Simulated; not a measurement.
Input (wB97X/def2-TZVPD):

Input:
```yaml
crystal:
  periodic: [false, false, false]
  atoms:
    - {symbol: Hg, position_ang: [-0.00939283, 0.25671129, 0.06036335]}
    - {symbol: Cl, position_ang: [1.77579843, -0.14127887, -1.83710570]}
    - {symbol: Cl, position_ang: [-1.73159686, -1.06677427, 1.55304286]}
basis:
  gaussian:
    orbitals: def2-TZVPD
hamiltonian:
  xc: {name: wB97X}
```

Output:

```
WARN dft: RAYON_NUM_THREADS=1 ignored (pool sized by the plan → 1); use --threads N
Functional definition: wB97X
integrals: 0.09 GiB planned
986 factors; their error is unknown
integrals: 0.12 GiB planned
190 factors; integrals over basis functions are off by at most 6.7e-5 eV
mean field: 0.66 GiB planned
mean field evaluation 1: about -29221.1533 eV, gradient 2.8e1 eV
mean field evaluation 2: about -29221.5957 eV, gradient 3.1e1 eV
mean field evaluation 4: about -29223.5732 eV, gradient 6.3e-1 eV
mean field evaluation 8: about -29223.6234 eV, gradient 9.2e-2 eV
mean field evaluation 16: about -29223.6235 eV, gradient 5.3e-5 eV
mean field -29223.62346314 eV, -1073.9483537870 hartree, gradient 5.3e-5 eV, S^2 0.000000; 0 other end points of the search recorded, 0 dependent functions left out
reference -29223.62340382 eV, -1073.9483516070 hartree; 27, 27 occupied and 111, 111 virtual orbitals, 986 factors
Total energy: -29223.62340382 eV, -1073.9483516070 hartree
```
